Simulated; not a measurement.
A set of 12 reactions (ligand exchange), with CCSD(T)/CBS values in kJ/mol:

```csv
reaction,ΔE
`CO[Si](F)(Cl)Cl` + `CC(=O)O` → `CC(=O)O[Si](F)(Cl)Cl` + CH₃OH,27.6
`[SiH3][O][Ga]([Cl])[Cl]` + `C[SiH2]N` → `C[SiH2]N[SiH3]` + `[OH][Ga]([Cl])[Cl]`,40.8
`[F][Ga]([F])[O][SiH3]` + `NBS` → `[SiH3]NBS` + `[OH][Ga]([F])[F]`,52.4
`C[SiH](F)[SiH2]N` + CH₃OH → `CO[SiH](C)F` + `N[SiH3]`,-134.6
`[OH][Al]([F])[Cl]` + `O[Si](O)(O)O` → `O[Si](O)(O)[O][Al]([F])[Cl]` + H₂O,-24.2
`[F][GeH2][O][SiH3]` + HCl → `[F][GeH2][Cl]` + `O[SiH3]`,-18.6
`C=C([SiH3])BC` + HCl → `CBCl` + `C=C[SiH3]`,-75.6
`C[CH2][Mg][NH2]` + HBr → `[NH2][Mg][Br]` + `CC`,-243.7
`FBOC(F)(F)F` + `C[NH][GeH3]` → `C[N]([GeH3])BF` + `OC(F)(F)F`,-17.7
`[AlH2][NH][SiH3]` + `CBN` → `CB[NH][AlH2]` + `N[SiH3]`,31.9
`[NH2][Al]([F])[NH][SiH3]` + `BS` → `BS[SiH3]` + `[NH2][Al]([NH2])[F]`,8.2
`N[SiH2]C=S` + `C[SiH2]O` → `C[SiH2]O[SiH2]N` + `C=S`,-124.0
```

Calculated with an electronic-structure code (gas phase, PBE0-D4/def2-TZVP geometries, no zero-point term in ΔE). CCSD(T)/CBS is the MP2 limit (def2-TZVPP, def2-QZVPP) plus CCSD(T) − MP2 in def2-TZVPP, frozen cores. This one scheme is used for every species. DFT in def2-TZVPP. For Br, Ga, Ge, Mg outer-core shells are correlated without core-valence functions, which leaves a few kJ/mol of doubt a bond. Scalar relativity is left out up to krypton. Each species was taken in one conformer, which may not be the lowest. Close contacts that the SMILES don't draw, and that count in the energies: H···Al 1.95 Å in `CB[NH][AlH2]`.

(1) Give the mean, mean absolute and largest difference (level minus CCSD(T)/CBS, kJ/mol) for: PBE0-D4, ωB97X-V, PBE, r2SCAN, PBE0, HF/def2-TZVPP, SCS-MP2/def2-TZVPP, CCSD/def2-TZVPP, CCSD(T)/def2-TZVPP, HF/def2-QZVPP, MP2/def2-QZVPP, SCS-MP2/def2-QZVPP, HF/CBS(def2), CCSD/CBS(def2). (An estimate is asked.)

The largest T1 diagnostic in the set is 0.016, for `C=S` (customary mark 0.02).

CCSD(T)/CBS is a level of theory with its own doubt, and the functionals carry their triple-zeta basis error, so these figures describe this set and don't rank the functionals.

## Answers

(1) The calculation gave: 
```
             level  mean  mean absolute  largest
           PBE0-D4   0.2            5.2     16.4
           ωB97X-V   0.2            2.4     -7.1
               PBE   1.7            9.1     22.0
            r2SCAN  -0.8            4.1    -10.1
              PBE0   0.1            6.1     14.4
     HF/def2-TZVPP  -1.9           14.2    -40.0
SCS-MP2/def2-TZVPP  -0.1            3.8    -11.1
   CCSD/def2-TZVPP   0.5            3.1     -6.1
CCSD(T)/def2-TZVPP   0.7            1.7      4.2
     HF/def2-QZVPP  -2.0           14.7    -40.2
    MP2/def2-QZVPP  -1.2            1.7     -8.4
SCS-MP2/def2-QZVPP  -0.6            3.3    -10.2
      HF/CBS(def2)  -2.0           14.8    -40.2
    CCSD/CBS(def2)  -0.2            1.9     -4.9
```

Wall times of runs on species here (2 to 14 atoms): PBE0-D4/def2-TZVPP single point (45 runs), 0.2 to 15 s each on 2 to 4 threads, plus one NVIDIA H100 GPU for one of the runs; MP2/def2-QZVPP single point (33 runs), 4.3 to 55 s each on 2 to 4 threads, plus one NVIDIA H100 GPU for 2 of the runs; PBE0-D4/def2-TZVP relaxation (45 runs), 0.65 s to 2.2 min each on 2 to 4 threads, plus one NVIDIA H100 GPU for 2 of the runs; PBE0-D4/def2-TZVP vibrational analysis (42 runs), 0.8 s to 4.1 min each on 2 to 4 threads, plus one NVIDIA H100 GPU for 2 of the runs. They ran on various AMD EPYC, Arm Neoverse and Intel Xeon processors (where recorded). Some hosts and some GPUs were shared, and the program was a development build.
